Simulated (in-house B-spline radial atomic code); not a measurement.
Whole-atom quantities along the 46-electron series, configuration [Kr] 4d10. Breit and QED terms are first order and not part of the total energy; the density at the nucleus is averaged over the nuclear charge. Computed with a radial B-spline atomic code at the basis-set limit: Dirac-Hartree-Fock, average of the configuration, finite nuclei.

```csv
ion,Z,E/Z² (Eh),Σ<r²> (bohr²),n(0)/Z³ (bohr⁻³),Lamb diamagnetic shielding (ppm),repulsion over attraction,Breit energy (eV),self-energy (eV),vacuum polarisation (eV),Dirac less non-relativistic energy (Eh)
Ac43+,89,-3.1073,2.7566,6.0819,11924.4,0.089511,870.89,799.69,-180.05,-2037.8
Th44+,90,-3.1223,2.6673,6.314,12138.9,0.088346,906,838.43,-191.61,-2147.84
Pa45+,91,-3.1374,2.5822,6.683,12358.2,0.087186,942.3,878.95,-204.23,-2263.69
U46+,92,-3.1524,2.5008,6.9141,12580,0.08605,979.63,921.27,-217.23,-2383.83
Np47+,93,-3.1677,2.423,7.3495,12807.6,0.084913,1018.26,965.61,-231.63,-2510.68
Pu48+,94,-3.183,2.3486,7.6121,13037.5,0.083802,1057.95,1011.96,-246.36,-2641.96
Am49+,95,-3.1984,2.2773,8.001,13273,0.082694,1098.97,1060.47,-262.39,-2779.93
Cm50+,96,-3.214,2.2091,8.5048,13514.2,0.081591,1141.35,1111.22,-279.8,-2924.79
```

With what power of Z does the column «Σ<r²> (bohr²)» change over this range?

A fit of the logarithm of its size against log Z from Z = 89 to 96 has slope -2.92. Unscreened non-relativistic hydrogenic orbitals would give -2.

Time and hardware: 16 timed runs behind this needed 0.04 to 1.1 s of wall time each (median 0.32 s), on one thread (processor not recorded).
